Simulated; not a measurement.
The numbers below are computed, except where a source is named.
Species: Ge. Configuration: [Ar] 3d10 4s2 4p1 5s1 (not the ground configuration).

Code: a radial shooting solver on a logarithmic mesh with Libxc functionals. Model: scalar-relativistic Kohn-Sham, exchange-only r2SCAN, spin-polarised, spherical densities, finite nucleus; open shells are filled with parallel spins first; meta-GGA in the generalised Kohn-Sham scheme; Fermi nuclear charge, rms radius 4.0742 fm.

Energy parts (hartree):
| part | energy |
|---|---|
| total | -2097.50358 |
| kinetic | 2136.91463 |
| electron-nucleus | -5053.02502 |
| Hartree | 896.75175 |
| exchange | -78.14494 |

Orbitals (lengths in bohr, moments of r in powers of bohr):
1s up: occ. 1; eigenvalue (hartree) -404.1331; <1/r> 32.38; <r^4> 0.00002282; <r^2> 0.002975
1s down: occ. 1; eigenvalue (hartree) -404.1310; <1/r> 32.38; <r^4> 0.00002282; <r^2> 0.002975
2s down: occ. 1; eigenvalue (hartree) -51.01769; <1/r> 7.125; <r^4> 0.004680; <r^2> 0.05190
2s up: occ. 1; eigenvalue (hartree) -51.01736; <1/r> 7.125; <r^4> 0.004680; <r^2> 0.05190
2p up: occ. 3; eigenvalue (hartree) -44.51862; <1/r> 6.968; <r^4> 0.003446; <r^2> 0.04134
2p down: occ. 3; eigenvalue (hartree) -44.51760; <1/r> 6.968; <r^4> 0.003447; <r^2> 0.04134
3s up: occ. 1; eigenvalue (hartree) -6.53599; <1/r> 2.286; <r^4> 0.3230; <r^2> 0.4477
3s down: occ. 1; eigenvalue (hartree) -6.53469; <1/r> 2.285; <r^4> 0.3226; <r^2> 0.4476
3p up: occ. 3; eigenvalue (hartree) -4.51595; <1/r> 2.128; <r^4> 0.4203; <r^2> 0.4917
3p down: occ. 3; eigenvalue (hartree) -4.51423; <1/r> 2.128; <r^4> 0.4184; <r^2> 0.4913
3d up: occ. 5; eigenvalue (hartree) -1.23268; <1/r> 1.778; <r^4> 1.217; <r^2> 0.6964
3d down: occ. 5; eigenvalue (hartree) -1.22804; <1/r> 1.784; <r^4> 1.155; <r^2> 0.6846
4s up: occ. 1; eigenvalue (hartree) -0.57676; <1/r> 0.6287; <r^4> 39.74; <r^2> 4.918
4s down: occ. 1; eigenvalue (hartree) -0.51948; <1/r> 0.6382; <r^4> 37.69; <r^2> 4.807
4p up: occ. 1; eigenvalue (hartree) -0.25200; <1/r> 0.4917; <r^4> 132.8; <r^2> 8.312
4p down: occ. 0; eigenvalue (hartree) -0.17930; <1/r> 0.5193; <r^4> 83.89; <r^2> 7.068
5s up: occ. 1; eigenvalue (hartree) -0.06821; <1/r> 0.1797; <r^4> 4200; <r^2> 52.99
5p up: occ. 0; eigenvalue (hartree) -0.02111; <1/r> 0.1568; <r^4> 8523; <r^2> 75.87

The highest occupied level is 5s up at -1.856 eV. The configuration is held as typed, so some empty levels lie below it. The electron density at the nucleus is 3.207e+04 e/bohr^3 (large components only).

Run time: the calculation behind this took 0.36 s (wall time) on one thread (processor not recorded).
